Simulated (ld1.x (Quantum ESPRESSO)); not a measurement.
## Hf PAW: all-electron and pseudo phase curves

```
Element                 : hafnium (Hf)
Generator               : ld1.x (Quantum ESPRESSO) 7.5
Type                    : PAW
Functional              : PBE
Relativity              : fully relativistic
Frozen core             : [Kr] 4d10 4f14
Valence charge          : 12
Reference configuration : 5s2 5p6 5d2 6s0 6p0 (charge +2)
Partial waves           : 5s (bound): rcut 1.45, rcutus 1.80 bohr; 6s (bound, empty): rcut 1.45, rcutus 1.80 bohr; 5p (bound): rcut 2.00, rcutus 2.55 bohr; 6p (bound, empty): rcut 2.00, rcutus 2.55 bohr; 5d (bound): rcut 1.90, rcutus 2.20 bohr; 5d channel at 0.5 Ry: rcut 1.90, rcutus 2.20 bohr
Local potential         : all-electron potential smoothed inside 1.40 bohr (lloc = -1)
Core correction         : a·sin(br)/r model core inside 1.75 bohr
Augmentation charge     : PSQ, inside the norm-conserving radii
```

Open shells are filled in proportion to 2j + 1 (rel_dist='average').

The phase is arctan(r·u′/u) with u = r·R(r), unwrapped; energies in Ry, scanned from -8 to 5 Ry. A pole is an energy at which the radial function vanishes at the test radius. The pseudo phase is shifted by a multiple of π to meet the all-electron one at the reference energy, and phase errors are pseudo minus all-electron; the curves can meet again beyond the range given. Levels narrower than the energy grid can be missing from the lists of poles.

```
channel  radius (bohr)  reference energy (Ry)  poles, all-electron  poles, pseudo  unbroken range about the reference energy with phases within 0.05 rad  phase error 1 Ry above the reference energy (rad)
      s           2.77                  -1.29          -6.00, 1.05    -6.00, 1.05                                                              below 4.1                                             +0.000
   p1/2           2.77                  -0.93          -4.06, 2.22    -4.06, 1.73                                                              below 1.8                                             -0.020
   p3/2           2.77                  -0.87          -3.45, 2.77    -3.13, 1.64                                                           -2.5 to -0.4                                             -0.176
   d3/2           2.77                  -1.25                -0.67          -0.67                                                        the whole range                                             +0.000
   d5/2           2.77                  -1.21                -0.58          -0.58                                                        the whole range                                             +0.000
```

The ghost test of this file was not conclusive.

Phases in the d5/2 channel:

| E (Ry) | all-electron | pseudo |
| --- | --- | --- |
| -8.00 | 1.432 | 1.432 |
| -7.52 | 1.427 | 1.427 |
| -7.04 | 1.421 | 1.421 |
| -6.56 | 1.415 | 1.415 |
| -6.08 | 1.407 | 1.407 |
| -5.60 | 1.398 | 1.398 |
| -5.12 | 1.387 | 1.387 |
| -4.64 | 1.374 | 1.374 |
| -4.16 | 1.358 | 1.358 |
| -3.68 | 1.336 | 1.336 |
| -3.20 | 1.305 | 1.305 |
| -2.72 | 1.257 | 1.257 |
| -2.24 | 1.164 | 1.164 |
| -1.76 | 0.886 | 0.886 |
| -1.28 | -0.716 | -0.716 |
| -0.80 | -1.475 | -1.475 |
| -0.32 | -1.647 | -1.647 |
| 0.16 | -1.749 | -1.749 |
| 0.64 | -1.856 | -1.856 |
| 1.12 | -2.025 | -2.025 |
| 1.60 | -2.438 | -2.436 |
| 2.08 | -3.508 | -3.502 |
| 2.56 | -4.204 | -4.200 |
| 3.04 | -4.439 | -4.436 |
| 3.52 | -4.547 | -4.545 |
| 4.00 | -4.612 | -4.609 |
| 4.48 | -4.656 | -4.652 |
| 4.96 | -4.689 | -4.686 |

Cost: the run behind this took 2.6 s on one thread (processor not recorded).
